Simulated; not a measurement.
## CH6FNSi: structure from calculated spectroscopic constants

These gas-phase data were calculated for one isomer of CH6FNSi at PBE0-D3(BJ)/pcseg-1 (harmonic, unscaled wavenumbers; equilibrium rotational constants with average atomic masses):

```
rotational constants            : 12.8, 3.333, 2.971 GHz
all wavenumbers above 1500 cm⁻¹ : 3621, 3152, 3118, 3041, 2305, 2294, 1517
dipole moment                   : 2.20 D (PBE0/def2-TZVPD)
```

Candidates:

(1) `CN[SiH2]F`, a singlet
(2) `C[Si@H](N)F`, a singlet

Q: Which structure fits?

A: Candidate (1). 1 mode lies between 3250 and 3800 cm⁻¹, one for each N–H bond, while (2) has 2.

The same quantities for all candidates:

|  | rotational constants (GHz) | wavenumbers above 1500 cm⁻¹ | dipole (D) | E above the lowest, PBE0-D3(BJ)/pcseg-1 (kcal/mol) |
| --- | --- | --- | --- | --- |
| (1) | 12.8, 3.333, 2.971 | 3621, 3152, 3118, 3041, 2305, 2294, 1517 | 2.20 | 19.5 |
| (2) | 6.162, 5.88, 3.513 | 3696, 3597, 3179, 3168, 3069, 2294, 1563 | 1.85 | 0.0 |

Harmonic stretches to hydrogen usually lie a few per cent above observed fundamentals. Each candidate is one conformer. Programs: an electronic-structure code.

Time and hardware: 6 timed runs behind this (inputs of 10 atoms) took 4.5 to 66 s of wall time each (median 20 s), on one thread of AMD EPYC 9R45 (Zen 5). Launch command: `dft run input.yaml --threads 1 --pin off --max-ram 2610MiB --events-out events.jsonl --progress --plain --runs-dir runs`. The hosts were shared with other jobs. The program was a development build.
